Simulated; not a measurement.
Values are calculated unless marked as measured or tabulated.
Ra39+, 49 electrons, occupied as [Kr] 4d10 4f3. Code: a radial shooting solver on a logarithmic mesh with Libxc functionals. Model: Dirac Kohn-Sham, PBE, spin-unpolarised, spherical densities, point nucleus; open shells are shared between the two j in proportion to 2j + 1.

Normalised radial functions P(r) = r R(r) (large component), r in bohr:

```
   r/bohr * 4s1/2, o 4d3/2, + 4d5/2 (the largest magnitude, 2.07, reaches the edge; | marks zero, & curves that meet)
 0.001499                             &    *
  0.00169                             &    *
 0.001905                             &    *
 0.002148                             &     *
 0.002422                             &     *
 0.002731                             &     *
 0.003079                             &      *
 0.003472                             &      *
 0.003914                             &      *
 0.004413                             &      *
 0.004976                             &       *
  0.00561                             &       *
 0.006326                             &       *
 0.007132                             &      *
 0.008042                             &      *
 0.009067                             &     *
  0.01031                             &     *
  0.01162                             +o   *
   0.0131                             |& *
  0.01477                             |&*
  0.01665                             *&
  0.01878                           * |+o
  0.02117                         *   | &
  0.02387                       *     | +o
  0.02691                     *       |  &
  0.03035                   *         |   &
  0.03421                  *          |    &
  0.03858                 *           |     +o
  0.04349                  *          |      +o
  0.04904                   *         |        +o
  0.05529                      *      |         +o
  0.06234                         *   |           +o
  0.07085                             |*            &
  0.07989                             |     *        &
  0.09007                             |          *    &
   0.1016                             |              &
   0.1145                             |             &  *
   0.1291                             |          o+   *
   0.1456                             |      o+    *
   0.1641                             |o +   *
   0.1851                        o + *|
   0.2086                  o+*        |
   0.2352            &+               |
   0.2652     * o+                    |
   0.2991  * o+                       |
   0.3372  * &                        |
   0.3802     &                       |
   0.4286        +o*                  |
   0.4872             & *             |
   0.5493                 +o *        |
   0.6193                     +o *    |
   0.6983                         & * |
   0.7873                           &*|
   0.8877                            &*
    1.001                             &
    1.128                             &
```

4s1/2: eigenvalue -2591.8 eV, 3 radial nodes at r = 0.0167, 0.0688, 0.183 bohr, <r> = 0.327 bohr, 90 % of the charge inside 0.465 bohr. 4d3/2: eigenvalue -2016.5 eV, 1 radial node at r = 0.168 bohr, <r> = 0.343 bohr, 90 % of the charge inside 0.502 bohr. 4d5/2: eigenvalue -1974.9 eV, 1 radial node at r = 0.173 bohr, <r> = 0.351 bohr, 90 % of the charge inside 0.513 bohr.

Cost: the calculation behind this needed 0.13 s on one thread (processor not recorded).
